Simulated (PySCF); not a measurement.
Input for PySCF:
```python
from pyscf import gto, scf
from pyscf.geomopt import geometric_solver
from pyscf.hessian import thermo

mol = gto.M(
    atom='''
C     0.119698    0.720717   -0.007638
N    -0.084842   -0.657662    0.006840
H    -0.519385   -1.000904    0.852403
H    -0.528370   -1.017213   -0.827202
H     0.466667    1.157685    0.909412
H     0.456791    1.139761   -0.936660
''',
    basis='def2-svp',
    charge=0,
    spin=1,
    verbose=3,
)

def method(m):
    mf = scf.UHF(m)
    return mf

conv, mol_eq = geometric_solver.kernel(method(mol), maxsteps=100, convergence_set='GAU_TIGHT')
print('optimisation converged:', conv)
print(mol_eq.tostring(format='xyz'))
mf = method(mol_eq)
mf.kernel()
hess = mf.Hessian().kernel()
freq = thermo.harmonic_analysis(mf.mol, hess)
thermo.dump_normal_mode(mf.mol, freq)
th = thermo.thermo(mf, freq['freq_au'], 298.15, 101325)
thermo.dump_thermo(mf.mol, th)
```

Q: What zero-point energy does HF/def2-SVP, optimisation and frequencies (PySCF) give?

A: 33.4 kcal/mol

Q: Give the harmonic frequencies (imaginary ones negative) at the level HF/def2-SVP, optimisation and frequencies.

A: 443, 731, 829, 1006, 1276, 1425, 1581, 1775, 3276, 3392, 3772, 3871 cm⁻¹

Q: What <S^2> does HF/def2-SVP, optimisation and frequencies give?

A: 0.760

Q: Give the HOMO energy at the level HF/def2-SVP, optimisation and frequencies.

A: -8.12 eV

These values belong to the state on which the SCF converged, which isn't shown to be the lowest.

Q: Roughly what does it cost on one core?

A: about 12 core-seconds (a rough figure).
